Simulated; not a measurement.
Starting geometry of a relaxation: Cyclohexasilane, multiplicity 3.

```xyz
18

Si    -1.2978     1.3436    -1.2112
Si     0.7747     2.0740    -0.4677
Si     2.1823     0.2937    -0.1793
Si     1.2970    -1.3481     1.2196
Si    -0.7731    -2.0588     0.4468
Si    -2.2025    -0.3113     0.1799
H     -1.1279     0.7633    -2.5658
H     -2.2340     2.4656    -1.4728
H      1.3273     3.1676    -1.2828
H      0.5569     2.7172     0.8622
H      2.4840    -0.3369    -1.5036
H      3.5967     0.6684     0.2241
H      2.2560    -2.4628     1.5058
H      1.0977    -0.7411     2.5973
H     -1.3421    -3.1617     1.2513
H     -0.5571    -2.7022    -0.8510
H     -2.4765     0.3494     1.4676
H     -3.5617    -0.7201    -0.2208
```
Charge 0, spin multiplicity 3.

Q: Does this structure survive relaxation with PBE0/def2-SVP, unrestricted as run, and what comes out?

A: After 38 energy evaluations the energy has fallen by 67.4 kcal/mol and it rearranges, SMILES [SiH2][SiH2][SiH2][SiH2][SiH2][SiH2]. Against the intended bonding: No longer counted as bonds: Si1–Si6 (2.34 → 3.85 Å). The end point (C1): minimum.

Final geometry:
Distances (Å): Si1–Si2 2.333, Si1–H7 1.495, Si1–H8 1.496, Si2–Si3 2.350, Si2–H9 1.500, Si2–H10 1.497, Si3–Si4 2.350, Si3–H11 1.498, Si3–H12 1.498, Si4–Si5 2.360, Si4–H13 1.499, Si4–H14 1.498, Si5–Si6 2.335, Si5–H15 1.499, Si5–H16 1.497, Si6–H17 1.498, Si6–H18 1.499; angles (°): Si2–Si1–H7 113.9, Si2–Si1–H8 116.0, H7–Si1–H8 110.7, Si1–Si2–Si3 107.6, Si1–Si2–H9 112.0, Si1–Si2–H10 108.5, Si3–Si2–H9 110.4, Si3–Si2–H10 110.0, H9–Si2–H10 108.3, Si2–Si3–Si4 110.9, Si2–Si3–H11 108.3, Si2–Si3–H12 110.6, Si4–Si3–H11 108.7, Si4–Si3–H12 110.0, H11–Si3–H12 108.2, Si3–Si4–Si5 111.6, Si3–Si4–H13 109.1, Si3–Si4–H14 109.3, Si5–Si4–H13 109.8, Si5–Si4–H14 108.9, H13–Si4–H14 108.0, Si4–Si5–Si6 112.1, Si4–Si5–H15 109.1, Si4–Si5–H16 109.7, Si6–Si5–H15 106.3, Si6–Si5–H16 111.5, H15–Si5–H16 108.0, Si5–Si6–H17 116.0, Si5–Si6–H18 111.5, H17–Si6–H18 109.2.

At this level the state lies 70.7 kcal/mol above the end found at multiplicity 1. At the end point <S²> = 2.01. Bonds are judged by distance (1.2 times the sum of covalent radii, 1.32 for bridging hydrogen, 1.5 where pieces are held stiffly; atoms across a flat four-ring of two O, N, S or halogen bridges, and doubly bridged s-block atoms, are not joined).
